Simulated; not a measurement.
**Which method gave which barrier?**

Saddle point of CH$_{10}$OSi$_{2}$, singlet (Si₂H₆ ([SiH3][SiH3]) + CH₄O ([CH3][OH]) → CH₆OSi ([CH3][O][SiH3]) + SiH₄; bonds formed: Si1–O7, Si2–H6; bonds broken: Si1–Si2, H6–O7), PBE0-D4/def2-TZVP structure:

Si1  (-1.235, -0.320, -0.087)
Si2  (0.640, -0.859, 1.904)
H3  (-0.954, -1.671, -0.625)
H4  (-2.110, 0.336, -1.117)
H5  (-2.080, -0.297, 1.135)
H6  (0.704, 0.406, 0.247)
O7  (0.083, 0.885, -0.473)
C8  (0.549, 1.173, -1.805)
H9  (0.319, -0.080, 3.142)
H10  (2.119, -1.122, 1.970)
H11  (0.002, -2.201, 2.093)
H12  (-0.323, 1.397, -2.417)
H13  (1.082, 0.312, -2.212)
H14  (1.204, 2.041, -1.755)
(Å)

Computed with an electronic-structure code (basis: def2-TZVPP, with def2-QZVPP for the basis limit); correlated methods freeze the cores. B3LYP uses VWN-RPA correlation. Extrapolation: Hartree–Fock as exp(−7.88 √X), correlation as X^−2.97. Four methods, as single points on the PBE0-D4 structures, gave these electronic barriers from the start structure: 137.8, 161.9, 169.6, 225.8 kJ/mol.

Task: The methods were, in alphabetical order, B3LYP-D4, CCSD(T), HF, PBE-D4. Which gave which? (Judge from chemistry; the calculation decides.)

Result: Computed: PBE-D4 137.8; B3LYP-D4 161.9; CCSD(T) 169.6; HF 225.8 kJ/mol. For comparison, CCSD(T) at an estimated basis limit (MP2 extrapolated from triple and quadruple zeta, plus CCSD(T) − MP2 in triple zeta) gives 168.3 kJ/mol.

No T1 diagnostic of these runs exceeds 0.013.

Labels in which every atom is bracketed show which atoms are joined, not bond orders.

For scale, one of the runs: CCSD(T)/def2-TZVPP, 286 basis functions, launched by `dft run in.yaml --threads 8 --pin off --events-out ev --progress --plain --max-ram 19148MiB`. The run took 100 s on 8 CPU threads of an Arm Neoverse V1 (shared host), with 8.2 GiB of host memory at its peak.
